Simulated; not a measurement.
Values are calculated unless marked as measured or tabulated.
Exchange energies: the exact (Fock) value of the Kohn-Sham orbitals and density-functional approximations, in hartree. Species: Be [He] 2s2; As3+ [Ar] 3d10 4s2; Cd2+ [Kr] 4d10. Level of theory: non-relativistic Kohn-Sham, PBE, spin-polarised, spherical densities, point nucleus (a radial shooting solver on a logarithmic mesh with Libxc functionals). Every spin shell is full or empty, so the densities are truly spherical. Functionals are evaluated on that one density, not self-consistently.

functional        Be      As3+      Cd2+
exact       -2.65953  -80.4798  -148.488
LDA          -2.3099   -75.945   -141.13
B88          -2.6552   -80.652   -148.50
PBE          -2.6336   -80.264   -147.83
revPBE       -2.6679   -80.431   -148.05
RPBE         -2.6777   -80.494   -148.13
PW91         -2.6428   -80.612   -148.45
G96          -2.6547   -80.849   -148.98
APBE         -2.6759   -80.966   -148.93
r2SCAN       -2.6536   -80.535   -148.35
MS2          -2.6758   -80.251   -147.62
TASK         -2.6049   -78.508   -145.15

Run times: 3 timed runs behind this took 0.14 to 0.29 s of wall time each, on one thread (processor not recorded).
